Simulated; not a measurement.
The numbers below are computed, except where a source is named.
Task: Excited configurations of the radon ion Rn75+: one electron is placed in a higher orbital outside [Ne]. The ground configuration is [Ne] 3s1. Level of theory: Dirac Kohn-Sham, PBE, spin-unpolarised, spherical densities, finite nucleus; open shells fill j = l - 1/2 first; Fermi nuclear charge, rms radius 5.6915 fm (a radial shooting solver on a logarithmic mesh with Libxc functionals). Excitation = E - E(ground); binding = E(ion) - E, where the ion is the core of charge +76; n* = 76/sqrt(2 binding) in atomic units. These energies are relativistic, and a one-electron ion of charge +76 with no core already has n* below n in this formula (Dirac formula, point nucleus: 3p1/2 2.872, 4p1/2 3.862, 5p1/2 4.856, 5d3/2 4.945, 5f5/2 4.972, 6p1/2 5.852, 6d3/2 5.941, 6f5/2 5.968, 7s1/2 6.849, 7d3/2 6.938, 7f5/2 6.965). The quantum defect is therefore taken as that value minus n*, so that it holds no relativistic shift of the bare ion.

outer orbital  excitation (eV)  binding (eV)     n*  quantum defect  eigenvalue (eV)  <r> (bohr)
3p1/2                   193.86       10119.0  2.787           0.086         -10037.1      0.1391
4p1/2                   4801.9        5510.9  3.776           0.086          -5474.3      0.2672
5p1/2                   6858.0        3454.8  4.769           0.087          -3433.4      0.4346
5d3/2                   7062.3        3250.5  4.917           0.028          -3228.6      0.4363
5f5/2                   7124.1        3188.8  4.964           0.007          -3164.9      0.4062
6p1/2                   7947.3        2365.5  5.764           0.088          -2351.2      0.6413
6d3/2                   8063.3        2249.5  5.911           0.030          -2235.3      0.6487
6f5/2                   8098.8        2214.1  5.958           0.010          -2199.2      0.6204
7d3/2                   8665.0        1647.9  6.906           0.032          -1638.1      0.9006
7f5/2                   8687.1        1625.7  6.953           0.012          -1615.6      0.8740

Estimate the row for 7s1/2.

Result: excitation (eV) 8578.9; binding (eV) 1733.9; n* 6.732; quantum defect 0.117; eigenvalue (eV) -1724.0; <r> (bohr) 0.8934. The Delta-SCF ionisation energy is 10312.8 eV (NIST Atomic Spectra Database: 10290 eV, theoretical). Self-interaction in the functional shifts the binding energies and quantum defects, so they are the method's values and not measured ones. Spin polarisation and multiplet splitting are left out, so open shells lie too high by an amount that depends on their filling.

Beside tabulated values, note that spin-unpolarised runs miss the spin-polarisation part of the exchange energy of open shells.

Run times: 13 timed runs behind this took 0.04 to 0.05 s of wall time each (median 0.05 s), on one thread (processor not recorded).
